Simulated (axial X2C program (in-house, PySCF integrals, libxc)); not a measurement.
Excited states of AcS⁺ by EOM-EE-CCSD

Calculated with an in-house all-electron X2C program for linear molecules (integrals from PySCF): two-component X2C with atomic mean-field Coulomb and Gaunt terms, Gaussian nuclei, basis Ac dyall-cv3z, S dyall-av3z with contracted cores.

R = 2.418 Å (near the PBE0 minimum at charge 1 of the determinant lowest at the starting distance; the state shown can have its own minimum elsewhere).

Vertical excitation energies from the closed-shell determinant state of AcS⁺:

```tsv
Ω	excitation (eV)	cm⁻¹	hole of the leading pair	particle of the leading pair	weight of the pair (for Ω = 0 its time-reversed partner can hold as much again)	singles weight
0⁻	2.098	16923	52% S pσ, 15% S pπ, 14% Ac dσ	61% Ac sσ, 19% Ac dσ, 8% S pσ	0.46	0.92
1	2.100	16938	52% S pσ, 15% S pπ, 14% Ac dσ	61% Ac sσ, 19% Ac dσ, 8% S pσ	0.78	0.92
2	2.105	16980	65% S pπ, 21% Ac dπ, 7% Ac fπ	61% Ac sσ, 20% Ac dσ, 8% S pσ	0.91	0.92
1	2.142	17278	65% S pπ, 21% Ac dπ, 7% Ac fπ	60% Ac sσ, 20% Ac dσ, 8% S pσ	0.68	0.92
0⁺	2.164	17456	39% S pπ, 27% S pσ, 12% Ac dπ	60% Ac sσ, 21% Ac dσ, 8% S pσ	0.45	0.92
0⁻	2.229	17978	50% S pπ, 16% S pσ, 15% Ac dπ	61% Ac sσ, 20% Ac dσ, 8% S pσ	0.45	0.92
0⁺	2.264	18258	43% S pσ, 25% S pπ, 11% Ac dσ	60% Ac sσ, 21% Ac dσ, 8% S pσ	0.45	0.92
1	2.295	18513	57% S pπ, 18% Ac dπ, 9% S pσ	61% Ac sσ, 20% Ac dσ, 8% S pσ	0.82	0.92
1	3.093	24950	62% S pσ, 17% Ac dσ	93% Ac dδ	0.90	0.91
2	3.111	25095	59% S pσ, 16% Ac dσ, 9% S pπ	94% Ac dδ	0.90	0.91
0⁻	3.142	25346	64% S pπ, 21% Ac dπ, 7% Ac fπ	93% Ac dδ	0.47	0.92
3	3.168	25550	64% S pπ, 21% Ac dπ, 7% Ac fπ	94% Ac dδ	0.91	0.91
```

This point took 50 s on 1 thread of AMD EPYC 7B13 (Zen 3), with other jobs on the host.

Reference electrons by ω block (each with its −ω partner): 1/2: 31, 3/2: 15, 5/2: 5, 7/2: 1. 16 electrons of AcS⁺ correlated (inner shells frozen), 88 natural virtual spinors (a truncated set); levels can be off by some tenths of an eV. Roots sought by Ω: (0: 5, 1: 4, 2: 3, 3: 1); the list ends where they run out and leaves out roots under 60 % singles weight. The solver can skip a root, and states that need a further excitation, which the method places far too high, are missing though they may lie low or lowest. T1 of the reference 0.023 (Lee–Taylor). Number of frozen shells: Ac 5 s, 4 p, 3 d, 1 f; S 2 s, 1 p.
